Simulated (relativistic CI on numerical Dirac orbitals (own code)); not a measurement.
What each ingredient does to the levels of Sg⁶⁴⁺

Base calculation: Dirac-Coulomb-Breit CI, KLI orbitals optimised for each configuration, model QED (radiative potential, 1s self-energy scaled to tabulated hydrogen-like ionisation energies), unscaled Slater integrals.

Configurations in the expansion (outside the closed core [Ar] 3d10): 4s2 4p6 4d6, 4s2 4p6 4d5 4f, 4s2 4p5 4d7, 4s2 4p4 4d8, 4s 4p6 4d7, 4s 4p6 4d6 4f, 4p6 4d8, 4s2 4p6 4d5 5s, 4s 4p5 4d8, 4s2 4p6 4d5 5d, 4s2 4p4 4d7 5s, 4s2 4p6 4d4 5s2, 4s2 4p6 4d5 6s, 4s 4p6 4d6 5s, 4p6 4d7 5s, 4s 4p6 4d5 5s2. Levels of other configurations are missing.

Variants: (1) only the first configuration; (2) one mean potential for all configurations. Shifts of the energy above 4s2 4p6 4d6 3F_4, in eV, for the lowest level and the first level of each name with at least 55 % of one term (blank where a level changes its place among those of its configuration and J or its character, or is not in the variant):

| Level | Base | Δ(1) | Δ(2) |
| --- | --- | --- | --- |
| 4s2 4p6 4d6 3F_4 | 0.000 | 0.000 | 0.000 |
| 4s2 4p6 4d6 3P_0 | 18.089 | +1.338 | -0.001 |
| 4s2 4p6 4d6 3G_5 | 118.925 | -0.651 | +0.002 |
| 4s2 4p6 4d6 3H_6 | 119.398 | -0.883 | +0.002 |
| 4s2 4p6 4d6 3P_1 | 133.614 | +0.488 | +0.002 |
| 4s2 4p6 4d6 3F_3 | 134.659 | +0.352 | +0.002 |
| 4s2 4p6 4d6 5D_2 | 228.551 | -0.361 | +0.004 |
| 4s2 4p6 4d6 5D_0 | 229.948 | -0.219 | +0.004 |
| 4s2 4p6 4d6 3H_5 | 236.198 | -0.809 | +0.004 |
| 4s2 4p6 4d6 1I_6 | 238.821 | -1.009 | +0.004 |
| 4s2 4p6 4d6 1S_0 | 277.159 | +1.425 | +0.003 |
| 4s2 4p5 4d7 3P°_0 | 412.619 |  | -0.270 |

At this charge energies of transitions that change n are usually good to better than 1 %, and those within a shell (Δn = 0) to a few per cent.

Ionisation energy from the two ground configurations alone: base 4449.87 eV. The NIST ASD value (theoretical) is 4450 eV.

LS names give the leading component of a level, which can be under half, so a name can repeat, a term be missing and a line seem to break the LS rules.

Run times: 3 timed runs behind this took 0.07 to 1.7 s of wall time each, on one thread (processor not recorded).
